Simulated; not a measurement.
Program: an electronic-structure code. Geometries: PBE0-D4/def2-TZVP. ΔE: electronic, gas phase. CBS: MP2 limit from def2 TZ/QZ plus the TZ coupled-cluster correction, frozen cores. DFT in def2-TZVPP. Each species was taken in one conformer, which may not be the lowest.

Consider the ligand exchange at the Si–C bond: `NC1=C([SiH2]F)N1` + `C[SiH2]N` → `C[SiH2]N[SiH2]F` + `NC1=CN1`.

`NC1=C([SiH2]F)N1`:

```xyz
11

N     1.699    1.459   -0.224
C     0.908    0.394   -0.270
C    -0.221   -0.234   -0.117
Si   -1.782   -0.709    0.625
F    -2.912   -0.970   -0.483
N     1.102   -0.948   -0.648
H     1.400    2.280    0.273
H     2.687    1.319   -0.347
H    -1.662   -1.979    1.378
H    -2.255    0.408    1.480
H     1.035   -1.020   -1.667
```

`C[SiH2]N`:

Cartesian coordinates in Å:
```
C 0.468 1.104 0.721
Si 0.414 -0.496 -0.249
N -1.141 -1.029 -0.756
H 1.498 1.352 0.994
H -0.115 1.027 1.642
H 0.067 1.935 0.135
H 0.987 -1.578 0.598
H 1.236 -0.328 -1.478
H -1.793 -1.418 -0.095
H -1.622 -0.568 -1.512
```

`C[SiH2]N[SiH2]F`:

```xyz
13

C     1.570    1.362   -0.509
Si   -0.016    0.495   -0.964
N    -0.928   -0.020    0.423
Si   -1.108   -1.599    1.037
F     0.093   -2.020    2.015
H     2.114    1.664   -1.408
H     2.215    0.706    0.080
H     1.371    2.261    0.080
H    -0.852    1.412   -1.789
H     0.268   -0.742   -1.738
H    -1.303    0.717    1.004
H    -2.341   -1.672    1.854
H    -1.083   -2.563   -0.083
```

`NC1=CN1`:

Cartesian coordinates in Å:
```
N -1.071 -0.842 -0.102
C -0.007 -0.038 -0.098
C 1.092 0.468 -0.559
N 0.509 0.903 0.832
H -1.627 -0.872 0.735
H -1.054 -1.673 -0.669
H 2.105 0.247 -0.837
H 0.054 1.808 0.698
```

CCSD(T)/CBS gives -28.4 kJ/mol.

Question: Another level gave -18.1 kJ/mol. Which?
A. BLYP/def2-TZVPP
B. CAM-B3LYP-D4/def2-TZVPP
C. r2SCAN0/def2-TZVPP
D. revPBE/def2-TZVPP

Answer: A. BLYP -18.1, CAM-B3LYP-D4 -26.9, revPBE -14.0, r2SCAN0 -22.4 kJ/mol.

Largest T1 diagnostic among the species: 0.015.

From PBE to PBE0 (25 % exact exchange), in def2-TZVPP and without D4, ΔE moves by −3.0 kJ/mol. Leaving LDA and LC-ωPBE aside and taking each functional with its dispersion term where it has one, the values, not all of them listed here, spread over 9.2 kJ/mol, from ωB97M-V to PBE-D4. LDA lies −5.0 kJ/mol from PBE without D4.

CCSD(T)/CBS has its own doubt, a few kJ/mol and more with outer-core shells, so smaller differences from it don't rank the levels.

Wall-clock times of runs on species here (8 to 13 atoms): LC-wPBE/def2-TZVPP single point (3 runs), 1.8 to 2.5 s each; PBE0-D4/def2-TZVPP single point (4 runs), 2.1 to 3.2 s each; B3LYP-D4/def2-TZVPP single point (4 runs), 3.3 to 4.7 s each; B97M-V/def2-TZVPP single point (4 runs), 4.4 to 10 s each; PBE0-D4/def2-TZVP relaxation (4 runs), 20 to 43 s each; PBE0-D4/def2-TZVP vibrational analysis (4 runs), 77 s to 2.4 min each. They ran on 2 to 4 threads of various Arm Neoverse and Intel Xeon processors (where recorded). Some hosts were shared, and the program was a development build.
